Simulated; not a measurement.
Frontier orbitals of `C=[C]([AlH2])[SiH2]O`.

Total charge 0; spin multiplicity 1. The structure was optimised at the PBE0-D4/def2-TZVP level. It is one conformer, not always the lowest. Basis def2-TZVPP, the Gaussian-basis code of the program.

```tsv
functional	HOMO (eV)	LUMO (eV)	gap (eV)
PBE	-6.39	-2.60	3.79
PBE0	-7.60	-1.73	5.87
ωB97X-V	-9.92	0.26	10.18
ωB97M-V	-9.76	0.02	9.78
```

From PBE to PBE0 the HOMO moves by −1.21 eV and the LUMO by +0.87 eV, and with ωB97M-V by −3.37 and +2.62 eV, so the gap grows from 3.78 to 9.78 eV with exact exchange. A positive LUMO is unbound and depends on the basis.

Wall-clock times of runs on this molecule (12 atoms): PBE0-D4/def2-TZVPP single point, 3.5 s; PBE0-D4/def2-TZVP vibrational analysis, 2.9 min. They ran on 4 threads (processor not recorded). The program was a development build.
